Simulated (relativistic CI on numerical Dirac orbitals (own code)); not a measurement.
**What each ingredient does to the levels of Fm58+**

Base calculation: Dirac-Coulomb-Breit CI, KLI orbitals optimised for each configuration, a model potential for QED, unscaled Slater integrals.

CI space (outside the closed core [Ar] 3d10): 4s2 4p6 4d6, 4s2 4p6 4d5 4f, 4s2 4p5 4d7, 4s2 4p4 4d8, 4s 4p6 4d7, 4s 4p6 4d6 4f, 4p6 4d8, 4s2 4p6 4d5 5s, 4s 4p5 4d8, 4s2 4p6 4d5 5d, 4s2 4p4 4d7 5s, 4s2 4p6 4d4 5s2, 4s2 4p6 4d5 6s, 4s 4p6 4d6 5s, 4p6 4d7 5s, 4s 4p6 4d5 5s2. Levels of other configurations are missing.

Variants: (1) P86 correlation estimate; (2) QED terms removed. Shifts of the energy above 4s2 4p6 4d6 3F_4, in cm⁻¹, for the lowest level and the first level of each name with at least 55 % of one term (blank where a level changes its place among those of its configuration and J or its character, or is not in the variant):

| Level | Base | Δ(1) | Δ(2) |
| --- | --- | --- | --- |
| 4s2 4p6 4d6 3F_4 | 0 | 0 | 0 |
| 4s2 4p6 4d6 3P_0 | 131430 | +6 | +8 |
| 4s2 4p6 4d6 3G_5 | 715454 | -3 | -1473 |
| 4s2 4p6 4d6 3H_6 | 719432 | -4 | -1479 |
| 4s2 4p6 4d6 3P_1 | 822402 | +1 | -1455 |
| 4s2 4p6 4d6 3F_3 | 831391 | +1 | -1450 |
| 4s2 4p6 4d6 5D_2 | 1358532 | -3 | -2941 |
| 4s2 4p6 4d6 5D_0 | 1369521 | -2 | -2932 |
| 4s2 4p6 4d6 3H_5 | 1417098 | -4 | -2946 |
| 4s2 4p6 4d6 1I_6 | 1437442 | -5 | -2947 |
| 4s2 4p6 4d6 1S_0 | 1720475 | +5 | -2886 |
| 4s2 4p5 4d7 3P°_0 | 2866552 | +1875 | +6291 |

At this charge energies of transitions that change n are usually good to better than 1 %, and those within a shell (Δn = 0) to a few per cent.

Ionisation energy from the two ground configurations alone: base 3729.66 eV; P86 correlation estimate 3731.95 eV. The NIST ASD value (theoretical) is 3730 eV.

LS names give the leading component of a level, which can be under half, so a name can repeat, a term be missing and a line seem to break the LS rules.

Time and hardware: 3 timed runs behind this took 2.4 to 3.2 s of wall time each, on one thread (processor not recorded).
